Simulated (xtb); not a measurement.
N2O, singlet, geometry from GFN2-xTB, atoms displaced at random by about 0.05 Å a coordinate.

Here is a job for xtb.
```
$ xtb mol.xyz --gfn 2 --opt --json

# file mol.xyz
3

N      0.03002629     0.00380024    -1.06410141
N     -0.01461355     0.07626824    -0.12683082
O     -0.10634502     0.09044714     1.05297643
```

Question: Give the HOMO-LUMO gap at the level GFN2-xTB (xtb).

Answer: 6.24 eV

Question: Predict the dipole moment from GFN2-xTB.

Answer: 0.20 D
